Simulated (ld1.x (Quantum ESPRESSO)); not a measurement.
# Pseudopotential generation for thulium (Tm): ultrasoft, LDA (PZ), scalar-relativistic.

The input file (ld1.x (Quantum ESPRESSO) 7.5):

```
&input
   title='Tm', zed=69., rel=1, dft='PZ', iswitch=3,
   config='[Xe] 4f13 5d0 6s1 6p0',
   nld=4, rlderiv=2.75, eminld=-6.0, emaxld=5.0, deld=0.02
 /
 &inputp
   pseudotype=3, tm=.true., lloc=-1, rcloc=1.35,
   nlcc=.true., rcore=0.75,
   which_augfun='PSQ', rmatch_augfun=0.70,
   file_pseudopw='Tm.UPF', file_wfcaegen='ae.wfc', file_wfcncgen='nc.wfc', file_beta='beta', file_chi='chi', file_wfcusgen='us.wfc'
 /
8
5S  1  0   2.00   0.00  1.80  2.00  0.0
6S  2  0   1.00   0.00  1.80  2.00  0.0
5P  2  1   6.00   0.00  2.35  2.55  0.0
6P  3  1   0.00   0.00  2.35  2.55  0.0
5D  3  2   0.00   0.00  2.00  2.25  0.0
5D  3  2   0.00   0.20  2.00  2.25  0.0
4F  4  3  13.00   0.00  0.90  1.10  0.0
4F  4  3   0.00  -0.35  0.90  1.10  0.0
 &test
   configts(1)='4f13 5s2 5p6 5d0 6s1 6p0'
 /
```

Command:

```bash
ld1.x < Tm.in > Tm.out
```

The program printed (shortened: banner, matrices, multipoles, cross overlaps and the repeated all-electron block are left out):

```
Program LD1 v.7.5
     --------------------------- All-electron run ----------------------------

     Tm
     scalar relativistic calculation

     atomic number is 69.00
     dft =PZ   lsd =0 sic =0 latt =0  beta=0.20 tr2=1.0E-14
     Exchange-correlation= PZ
                           (   1   1   0   0   0   0   0)
     mesh =1269 r(mesh) = 101.07810 a.u. xmin = -7.00 dx = 0.01250
     1 Ry =  13.60569312 eV, c = 137.03599908

     n l     nl                  e(Ry)          e(Ha)          e(eV)
     1 0     1S 1( 2.00)     -4354.4923     -2177.2462    -59245.8863
     2 0     2S 1( 2.00)      -735.1634      -367.5817    -10002.4080
     2 1     2P 1( 6.00)      -649.4031      -324.7015     -8835.5793
     3 0     3S 1( 2.00)      -165.5646       -82.7823     -2252.6209
     3 1     3P 1( 6.00)      -139.5993       -69.7997     -1899.3454
     4 0     4S 1( 2.00)       -32.9661       -16.4831      -448.5272
     4 1     4P 1( 6.00)       -24.4303       -12.2151      -332.3907
     3 2     3D 1(10.00)      -107.4881       -53.7440     -1462.4500
     5 0     5S 1( 2.00)        -4.4362        -2.2181       -60.3571
     5 1     5P 1( 6.00)        -2.4878        -1.2439       -33.8478
     4 2     4D 1(10.00)       -13.0963        -6.5481      -178.1838
     4 3     4F 1(13.00)        -0.7392        -0.3696       -10.0570
     5 2     5D 1( 0.00)        -0.5033        -0.2516        -6.8471
     6 0     6S 1( 1.00)        -0.6944        -0.3472        -9.4474
     6 1     6P 1( 0.00)        -0.4151        -0.2075        -5.6476

     final scf error:  4.3E-15 reached in  35 iterations

     Etot =  -27117.567764 Ry,  -13558.783882 Ha, -368953.305244 eV

     Ekin =   29471.790360 Ry,   14735.895180 Ha,  400984.135425 eV
     Encl =  -66637.888506 Ry,  -33318.944253 Ha, -906654.661379 eV
     Eh   =   10601.608697 Ry,    5300.804349 Ha,  144242.234548 eV
     Exc  =    -553.078316 Ry,    -276.539158 Ha,   -7525.013838 eV

     normalization and overlap integrals

     s(1S/1S) =  1.000000  <r> =   0.0200  <r2> =    0.0005  r(max) =   0.0126
     s(2S/2S) =  1.000000  <r> =   0.0849  <r2> =    0.0085  r(max) =   0.0718
     s(2P/2P) =  1.000000  <r> =   0.0754  <r2> =    0.0069  r(max) =   0.0588
     s(3S/3S) =  1.000000  <r> =   0.2212  <r2> =    0.0559  r(max) =   0.2026
     s(3P/3P) =  1.000000  <r> =   0.2205  <r2> =    0.0563  r(max) =   0.2001
     s(4S/4S) =  1.000000  <r> =   0.4981  <r2> =    0.2802  r(max) =   0.4623
     s(4P/4P) =  1.000000  <r> =   0.5288  <r2> =    0.3183  r(max) =   0.4860
     s(3D/3D) =  1.000000  <r> =   0.1999  <r2> =    0.0469  r(max) =   0.1638
     s(5S/5S) =  1.000000  <r> =   1.2295  <r2> =    1.7052  r(max) =   1.0952
     s(5P/5P) =  1.000000  <r> =   1.4711  <r2> =    2.4716  r(max) =   1.2566
     s(4D/4D) =  1.000000  <r> =   0.5720  <r2> =    0.3801  r(max) =   0.4983
     s(4F/4F) =  1.000000  <r> =   0.8054  <r2> =    0.9014  r(max) =   0.4921
     s(5D/5D) =  1.000000  <r> =   2.7713  <r2> =    9.3359  r(max) =   1.9955
     s(6S/6S) =  1.000000  <r> =   3.5392  <r2> =   14.1094  r(max) =   3.0907
     s(6P/6P) =  1.000000  <r> =   4.6171  <r2> =   24.0279  r(max) =   4.0184

     ------------------------ End of All-electron run ------------------------

     --------------------- Generating US pseudopotential ---------------------

      Generating local potential from pseudized AE potential:
      Matching radius rcloc =   1.3500

      Local pseudo, rcloc= 1.338 Estimated cut-off energy=    13.76 Ry

      Computing core charge for nlcc:

       r > 0.75 : true rho core
       r < 0.75 : rho core = a sin(br)/r    a=  47.33  b=   3.52

      Integrated core pseudo-charge :  13.41
      Wfc-us  5S rcutus= 1.995  Estimated cut-off energy=    13.83 Ry
      Wfc-us  6S rcutus= 1.995  Estimated cut-off energy=    27.96 Ry
      Wfc-us  5P rcutus= 2.562  Estimated cut-off energy=    13.16 Ry
      Wfc-us  6P rcutus= 2.562  Estimated cut-off energy=    24.79 Ry
      Wfc-us  5D rcutus= 2.261  Estimated cut-off energy=    21.90 Ry
      Wfc-us  5D rcutus= 2.261  Estimated cut-off energy=    24.00 Ry
      Wfc-us  4F rcutus= 1.095  Estimated cut-off energy=   131.82 Ry
      Wfc-us  4F rcutus= 1.095  Estimated cut-off energy=   135.27 Ry

     Q pseudized with Bessel functions
     Expected ecutrho=    1080.2748 due to l1=  3   l2=  3

     ------------------- End of pseudopotential generation -------------------

     Computing logarithmic derivative in   2.74468
     Computing logarithmic derivative in   2.74468
     Computing the partial wave expansion
     R is outside the sphere for l=    0 j= 0.00
     R is outside the sphere for l=    0 j= 0.00
     R is outside the sphere for l=    1 j= 0.00
     R is outside the sphere for l=    1 j= 0.00
     R is outside the sphere for l=    2 j= 0.00
     R is outside the sphere for l=    2 j= 0.00
     R is outside the sphere for l=    3 j= 0.00
     R is outside the sphere for l=    3 j= 0.00

     ---------------------- Testing the pseudopotential ----------------------

     Tm
     scalar relativistic calculation

     atomic number is 69.00   valence charge is 23.00
     dft =PZ   lsd =0 sic =0 latt =0  beta=0.20 tr2=1.0E-14
     mesh =1269 r(mesh) = 101.07810 xmin = -7.00 dx = 0.01250

     n l     nl             e AE (Ry)        e PS (Ry)    De AE-PS (Ry)
     4 3     4F   1(13.00)       -0.73918       -0.73913       -0.00005
     1 0     5S   1( 2.00)       -4.43616       -4.43607       -0.00009
     2 1     5P   1( 6.00)       -2.48777       -2.48768       -0.00008
     3 2     5D   1( 0.00)       -0.50325       -0.50323       -0.00003
     2 0     6S   1( 1.00)       -0.69437       -0.69436       -0.00001
     3 1     6P   1( 0.00)       -0.41509       -0.41508       -0.00001

     eps = 5.1E-16  iter = 13

     Etot =  -27117.567764 Ry,  -13558.783882 Ha, -368953.305244 eV
     Etotps =  -476.507867 Ry,    -238.253934 Ha,   -6483.219810 eV

     Ekin =     150.149816 Ry,      75.074908 Ha,    2042.892318 eV
     Encl =   -1061.617840 Ry,    -530.808920 Ha,  -14444.046541 eV
     Ehrt =     413.685822 Ry,     206.842911 Ha,    5628.482337 eV
     Ecxc =     -91.260446 Ry,     -45.630223 Ha,   -1241.661619 eV
     (Ecc =     -35.970395 Ry,     -17.985198 Ha,    -489.402161 eV)
     Epseu=     112.534781 Ry,      56.267390 Ha,    1531.113695 eV

     ---------------------- End of pseudopotential test ----------------------
```

The ghost test of this file was not conclusive. Its overlap operator is not positive definite in a basis up to 400 Ry (lowest eigenvalue p -0.51), so the file is unfit for use: the generalised eigenproblem breaks down once the basis is large enough, and its test numbers describe a broken file.

Generation and configuration tests took about 2.2 s on one core of a shared server CPU.
